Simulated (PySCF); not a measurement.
Geometry:
```json
{"atom": "B1", "x (Å)": "-0.294", "y (Å)": "-0.402", "z (Å)": "-1.261"}
{"atom": "N2", "x (Å)": "-0.205", "y (Å)": "-0.439", "z (Å)": "0.400"}
{"atom": "C3", "x (Å)": "0.481", "y (Å)": "0.721", "z (Å)": "0.981"}
{"atom": "H4", "x (Å)": "0.261", "y (Å)": "-1.313", "z (Å)": "0.649"}
{"atom": "H5", "x (Å)": "-1.165", "y (Å)": "-0.513", "z (Å)": "0.742"}
{"atom": "H6", "x (Å)": "0.518", "y (Å)": "0.669", "z (Å)": "2.078"}
{"atom": "H7", "x (Å)": "1.497", "y (Å)": "0.759", "z (Å)": "0.570"}
{"atom": "H8", "x (Å)": "-0.053", "y (Å)": "1.625", "z (Å)": "0.665"}
{"atom": "F9", "x (Å)": "1.009", "y (Å)": "-0.359", "z (Å)": "-1.678"}
{"atom": "F10", "x (Å)": "-1.006", "y (Å)": "0.733", "z (Å)": "-1.540"}
{"atom": "F11", "x (Å)": "-0.944", "y (Å)": "-1.565", "z (Å)": "-1.575"}
```

PySCF 2.14.0 with density-fitted response routines calculation with GIAO B3LYP/pcSseg-1 shieldings and structure optimised with PBE0-D3(BJ)/def2-SVP; no solvent, relativity neglected, a single conformation, averaged over atoms made equivalent by symmetry, fast rotation or ring inversion.

Chemical shifts δ = σref − σ; TMS for 13C (σ = 179.24 ppm) and 1H (σ = 31.38 ppm); BF3·OEt2 for 11B (σ = 97.83 ppm); 15N (σ = 263.54 ppm) against NH3; CFCl3 for 19F (σ = 171.94 ppm), all at this level.

```csv
atoms,nucleus,count,δ (ppm)
N2,15N,1,?
H4/H5,1H,2,2.17
H6/H7/H8,1H,3,2.60
B1,11B,1,?
C3,13C,1,28.3
F9/F10/F11,19F,3,-170.7
```

Q: Fill in the missing shifts.

A: 
- B1: -2.2 ppm, boron bonded to 3 F, N
- N2: 67.3 ppm, nitrogen bonded to C, B, 2 H

Exchangeable OH/NH protons stand at their gas-phase positions; hydrogen bonding in a real sample shifts them, mostly to higher δ. Shifts are as computed. Against solution values, carbons near 30 ppm lie about +2 ppm off and those near 130 ppm about +6 ppm. Of 1211 compounds with measured shifts, 218 miss one by over three times the rms of a fit or turn the order of signals round; such compounds aren't used in these exercises. The averaged F atoms aren't alike in the static structure (σ from 331 to 348 ppm); the average presumes fast exchange among these sites. Unscaled 19F shifts against computed CFCl3 carry errors that often reach 10 to 50 ppm. Experimental scales use liquid or dissolved standards, which lie at an offset from isolated NH3 (liquid NH3: subtract about 20 ppm).

Run time: the B3LYP/pcSseg-1 NMR shielding run behind this (11 atoms in its input) needed 8.7 s (wall time) on one thread of Arm Neoverse V1, with a peak memory of 0.7 GiB. The host was shared with other jobs, which can slow a run.
